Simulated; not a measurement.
Fractional charge and spin in the 6p shell of astatine: the spin-up occupation runs from 2 to 3 and the spin-down occupation from 0 to 1; the fullest corner is At+, [Hg] 6p(up 3, down 1). Calculated with a radial shooting solver on a logarithmic mesh with Libxc functionals: scalar-relativistic Kohn-Sham, r2SCAN, spin-polarised, spherical densities, finite nucleus; meta-GGA in the generalised Kohn-Sham scheme; Fermi nuclear charge, rms radius of each element as measured or else 0.836 A^(1/3) + 0.57 fm. Energy (eV) above the fullest corner. The planes named below are the two flat planes that join the four corners, with an edge along up + down = one added electron.

down \ up,2,2.5,3
0,46.209,30.614,17.255
0.5,31.899,18.728,7.712
1,19.581,8.757,0.000

Corners above the fullest one (they belong to At2+ and the next ion): (up 3, down 0) 17.255 eV, (up 2, down 1) 19.581 eV, (up 2, down 0) 46.209 eV. With half an added electron in each spin the energy lies 0.310 eV from the planes, and with half an added electron in spin up alone -1.118 eV. The planes are only a guide here: the flat-plane condition holds for ground states with one frontier orbital, while this shell is degenerate and averaged over m.

Time and hardware: 9 timed runs behind this needed 0.22 to 0.23 s of wall time each (median 0.23 s), on one thread (processor not recorded).
